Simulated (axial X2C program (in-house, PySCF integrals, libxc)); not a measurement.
Ω levels of NCmO²⁺ from open-shell CI on f(δφ)3 f(π)0

Calculated with an axial X2C code built on PySCF integrals: two-component X2C with atomic mean-field Coulomb and Gaunt terms, basis N dyall-v2z, Cm dyall-v2z, O dyall-v2z (cores contracted in-house). Orbitals come from Hartree–Fock averaged over the configuration Cm f(δφ)3 f(π)0; CI then distributes these electrons over the f(δφ), f(π) shells of Cm.

N–Cm–O held linear, bonds 1.941 and 1.680 Å (the second held) (near the minimum of the configuration average).

Active spinors (ω > 0):

| shell | ω | ε (eV) | character |
| --- | --- | --- | --- |
| f(δφ) | 5/2 | -18.12 | 100% Cm f |
| f(δφ) | 7/2 | -16.38 | 100% Cm f |
| f(δφ) | 5/2 | -16.22 | 100% Cm f |
| f(δφ) | 3/2 | -16.07 | 91% Cm f, 5% Cm d |
| f(π) | 1/2 | -1.03 | 86% Cm f, 5% N p, 4% Cm p |
| f(π) | 3/2 | -0.82 | 83% Cm f, 8% N p, 6% Cm p |

Lowest levels of this model:

| Ω | energy (cm⁻¹) | g∥ | configuration |
| --- | --- | --- | --- |
| 7/2 | 0 | 9.41 | 100% f(δφ)3 |
| 5/2 | 227 | 5.86 | 100% f(δφ)3 |
| 3/2 | 2057 | 3.33 | 100% f(δφ)3 |
| 5/2 | 13022 | 4.63 | 100% f(δφ)3 |
| 17/2 | 13051 | 18.00 | 100% f(δφ)3 |
| 3/2 | 13513 | 1.97 | 100% f(δφ)3 |
| 7/2 | 14180 | 6.89 | 100% f(δφ)3 |
| 15/2 | 15296 | 16.34 | 100% f(δφ)3 |
| 5/2 | 15790 | 6.74 | 100% f(δφ)3 |
| 3/2 | 16739 | 4.90 | 100% f(δφ)3 |
| 1/2 | 16930 | 0.45 | 100% f(δφ)3 |
| 7/2 | 17034 | 7.66 | 100% f(δφ)3 |
| 13/2 | 18142 | 13.40 | 100% f(δφ)3 |
| 9/2 | 18780 | 9.43 | 100% f(δφ)3 |
| 5/2 | 22206 | 4.97 | 100% f(δφ)3 |
| 3/2 | 24278 | 2.16 | 100% f(δφ)3 |
| 15/2 | 25804 | 16.47 | 100% f(δφ)3 |
| 7/2 | 26042 | 7.27 | 100% f(δφ)3 |

g∥ is the magnitude of 2⟨Lz + ge Sz⟩ for the +Ω component.

Task: From Ω and g∥ of the lowest level, whose 2⟨Lz + ge Sz⟩ is positive, find ⟨Sz⟩ and ⟨Lz⟩ (ge = 2.0023).

Result: Ω = ⟨Lz⟩ + ⟨Sz⟩ = 7/2 and ⟨Lz⟩ + ge⟨Sz⟩ = 4.705, so ⟨Sz⟩ = 1.20 and ⟨Lz⟩ = 2.30.

Occupations of the active spinors in the lowest level by ω, shell by shell in order of energy: -7/2: 0.00; -5/2: 0.98 0.02; -3/2: 0.00 0.00; -1/2: 0.00; 1/2: 0.00; 3/2: 0.00 0.00; 5/2: 0.61 0.39; 7/2: 1.00. The leading determinant has weight 0.61 among 16.

This point took 2.3 s on 1 thread of Intel(R) Xeon(R) Platinum 8375C CPU @ 2.90GHz (Ice Lake), with other jobs on the host.

Dynamic correlation is missing, so gaps between terms are too wide and other configurations may lie lower; the lowest level listed is that of this model, not necessarily the ground state. At most 6 roots were kept for each Ω > 0 (twice that for Ω = 0) within 3.5 eV of the lowest, so higher up levels can be missing between those listed; levels with Ω > 0 are doubly degenerate and listed once, Ω = 0 levels singly. States that fill the shells left empty in the average are placed too high. The molecule was held linear; bending was not examined.
